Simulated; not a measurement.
All-electron atom: At70+ in [Ne] 3s2 3p3.

All-electron calculation, scalar-relativistic Kohn-Sham, LDA (Slater exchange, VWN5 correlation), spin-polarised, spherical densities, finite nucleus; open shells are filled with parallel spins first (spin-orbit coupling, left out, can overturn this in heavy ions); Fermi nuclear charge, rms radius 5.5391 fm. Program: a radial shooting solver on a logarithmic mesh with Libxc functionals.

Energy parts (eV):
| part | energy |
|---|---|
| total | -456563.85 |
| kinetic | 540480.51 |
| electron-nucleus | -1030760.60 |
| Hartree | 38631.68 |
| exchange-correlation | -4915.44 |

Orbitals (lengths in bohr, moments of r in powers of bohr; r(90%) holds 90 % of the orbital's charge):
| orbital | occ. | eigenvalue (eV) | <1/r> | <r^2> | r(90%) |
|---|---|---|---|---|---|
| 1s up | 1 | -101963.4 | 107.1 | 0.0003254 | 0.0281 |
| 1s down | 1 | -101948.5 | 107.1 | 0.0003254 | 0.0281 |
| 2s up | 1 | -23302.54 | 25.46 | 0.004812 | 0.0990 |
| 2s down | 1 | -23289.91 | 25.47 | 0.004808 | 0.0990 |
| 2p up | 3 | -20753.47 | 22.08 | 0.004117 | 0.0946 |
| 2p down | 3 | -20737.95 | 22.08 | 0.004114 | 0.0946 |
| 3s up | 1 | -9368.059 | 10.19 | 0.02727 | 0.225 |
| 3s down | 1 | -9327.820 | 10.19 | 0.02731 | 0.225 |
| 3p up | 3 | -8627.171 | 9.223 | 0.02741 | 0.228 |
| 3p down | 0 | -8587.054 | 9.217 | 0.02746 | 0.229 |
| 3d up | 0 | -8065.582 | 8.628 | 0.02146 | 0.207 |
| 3d down | 0 | -8030.485 | 8.638 | 0.02144 | 0.207 |
| 4s up | 0 | -4967.833 | 5.382 | 0.09387 | 0.407 |
| 4s down | 0 | -4951.703 | 5.365 | 0.09433 | 0.408 |

The highest occupied level is 3p up at -8627.2 eV. The spin density at the nucleus is -234.3 e/bohr^3 (1s -289.2, 2s -40.0, 3s 94.8). For comparison, the ionisation energy in NIST's Atomic Spectra Database is 8480 eV (theoretical). In exact Kohn-Sham theory the highest level is minus the ionisation energy, but local and semilocal functionals leave it too shallow, through self-interaction and a potential that decays too fast; potentials with the right tail come closer. Summed over all electrons, <r^2> = 0.1718 bohr^2, which gives a Langevin (diamagnetic) susceptibility term of -0.136 x 10^-6 cm^3/mol. Spin moment in Bohr magnetons: 3.

Run time: the run behind this took 0.12 s of wall time on one thread (processor not recorded).
